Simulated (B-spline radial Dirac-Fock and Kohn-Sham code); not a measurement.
Binding energies of Md⁺

System: mendelevium as Md⁺ in the configuration [Rn] 5f13 6d1 (not the ground configuration); nuclear rms radius 5.8921 fm (A = 258).

Input of the calculation (task.json; shells as n, l, electrons):

```json
{"items": [{
  "Z": 101,
  "q": 1,
  "cfg": [[1, 0, 2], [2, 0, 2], [2, 1, 6], [3, 0, 2], [3, 1, 6], [3, 2, 10], [4, 0, 2], [4, 1, 6], [4, 2, 10], [4, 3, 14], [5, 0, 2], [5, 1, 6], [5, 2, 10], [5, 3, 13], [6, 0, 2], [6, 1, 6], [6, 2, 1]],
  "A": 258,
  "rrms": 5.8921,
  "do": ["binding"]
}]}
```

Launch: `python xray_run.py task.json out`

The computed values come from a B-spline atomic structure program: relaxed Dirac-Fock hole states (ΔSCF) with Breit and QED corrections and a finite nucleus. No correlation. Energies are counted from the vacuum level. Subshells whose hole state is unreliable or did not converge are left out.

All terms are in eV, carry their sign (relaxation lowers the binding energy) and add up to the binding energy; ⟨r⟩ is the mean radius of the orbital in the initial state.

```tsv
subshell	−ε (Koopmans)	relaxation	Gaunt	retardation	self-energy	vacuum polarisation	binding energy	⟨r⟩ (bohr)
K	146677.6	-117.82	-741.18	72.26	-505.14	146.18	145531.9	0.012
L1	28629.9	-71.95	-95.20	7.72	-88.50	25.16	28407.1	0.049
L2	27679.9	-78.56	-158.91	13.74	-12.42	4.21	27448.0	0.039
L3	21515.7	-70.30	-94.96	23.92	-8.29	-0.69	21365.4	0.050
M1	7532.4	-43.08	-19.78	1.70	-20.82	5.99	7456.4	0.127
M2	7096.5	-44.96	-32.51	2.22	-3.52	1.12	7018.9	0.119
M3	5629.2	-40.37	-18.88	5.02	-2.32	-0.21	5572.4	0.139
M4	4958.0	-44.49	-14.41	1.48	1.16	-0.24	4901.5	0.120
M5	4680.2	-43.06	-10.21	1.61	0.48	-0.22	4628.8	0.126
N1	2071.2	-22.75	-4.86	0.43	-5.76	1.67	2039.9	0.274
N2	1867.3	-23.04	-8.04	0.52	-0.89	0.31	1836.2	0.271
N3	1462.7	-20.58	-4.20	1.26	-0.58	-0.07	1438.5	0.309
N4	1143.0	-21.08	-2.60	0.22	0.34	-0.07	1119.8	0.303
N5	1071.1	-20.40	-1.56	0.27	0.16	-0.07	1049.5	0.314
O1	498.5	-11.12	-1.19	0.10	-1.55	0.45	485.2	0.561
O2	412.0	-10.76	-1.91	0.11	-0.21	0.08	399.3	0.578
O3	307.4	-9.14	-0.89	0.30	-0.13	-0.02	297.5	0.656
O4	179.0	-8.16	-0.39	0.03	0.09	-0.02	170.6	0.719
O5	163.0	-7.66	-0.16	0.04	0.05	-0.02	155.3	0.747
O6,7	18.96	-4.72	0.13	-0.03	0.04	-0.01	14.38	1.089
P1	79.43	-3.05	-0.22	0.01	-0.32	0.09	75.95	1.254
P2	51.39	-2.59	-0.30	0.01	-0.04	0.01	48.49	1.384
P3	34.07	-1.72	-0.10	0.04	-0.01	0.00	32.26	1.670
P4,5	8.41	-0.13	0.00	0.00	0.00	0.00	8.29	3.336
```

For the deepest level, K (1s), the Breit terms make up -0.460 % of the binding energy, QED -0.247 % and orbital relaxation -0.081 %.

Spin-orbit splittings: 2p 6082.6 eV, 3p 1446.4 eV, 3d 272.7 eV, 4p 397.6 eV, 4d 70.22 eV, 5p 101.8 eV, 5d 15.27 eV.
